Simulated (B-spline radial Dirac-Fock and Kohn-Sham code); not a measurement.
Magnetic form factor of the 5f shell of Th³⁺

System: thorium as Th³⁺, configuration 1s2 2s2 2p6 3s2 3p6 3d10 4s2 4p6 4d10 4f14 5s2 5p6 5d10 5f1 6s2 6p6, inside a Watson sphere of charge -3 and radius 2.4 Å (a model of the Madelung potential; inside it an electron's potential energy is raised by 18.0 eV).

Level of theory: configuration-average Dirac-Fock orbitals; a radial atomic solver. ⟨j_K⟩ is the integral of the 5f radial density with the spherical Bessel function j_K(4πsr), s = sin θ/λ.

Hund's rules give S = 1/2, L = 3, J = 5/2 for 5f1, so g = 0.857, and the dipole approximation is F = ⟨j0⟩ + C₂⟨j2⟩ with C₂ = (2 − g)/g = 1.333.

```tsv
s (Å⁻¹)	⟨j0⟩	⟨j2⟩	⟨j4⟩	⟨j6⟩	F (dipole)
0	1.0000	0.0000	0.0000	0.0000	1.0000
0.05	0.9468	0.0210	0.0002	0.0000	0.9748
0.1	0.8066	0.0731	0.0030	0.0001	0.9041
0.15	0.6235	0.1329	0.0120	0.0009	0.8008
0.2	0.4407	0.1802	0.0277	0.0033	0.6810
0.25	0.2850	0.2058	0.0476	0.0081	0.5594
0.3	0.1663	0.2099	0.0675	0.0154	0.4462
0.35	0.0833	0.1980	0.0841	0.0244	0.3473
0.4	0.0298	0.1763	0.0958	0.0338	0.2648
0.45	-0.0016	0.1498	0.1022	0.0427	0.1982
0.5	-0.0173	0.1225	0.1038	0.0503	0.1460
0.6	-0.0218	0.0735	0.0963	0.0604	0.0762
0.7	-0.0112	0.0376	0.0805	0.0636	0.0388
0.8	0.0013	0.0148	0.0622	0.0614	0.0211
0.9	0.0108	0.0025	0.0449	0.0555	0.0141
1	0.0162	-0.0028	0.0303	0.0477	0.0125
1.1	0.0182	-0.0037	0.0189	0.0393	0.0132
1.2	0.0177	-0.0024	0.0107	0.0312	0.0145
1.4	0.0130	0.0023	0.0016	0.0176	0.0161
1.6	0.0074	0.0062	-0.0010	0.0083	0.0156
```

Radial moments of the shell: ⟨r²⟩ = 2.983, ⟨r⁴⟩ = 18.25, ⟨r⁶⟩ = 210.8 in powers of bohr.

Values without a named source are computed, but for edge energies of neutral atoms, which are taken from tables.
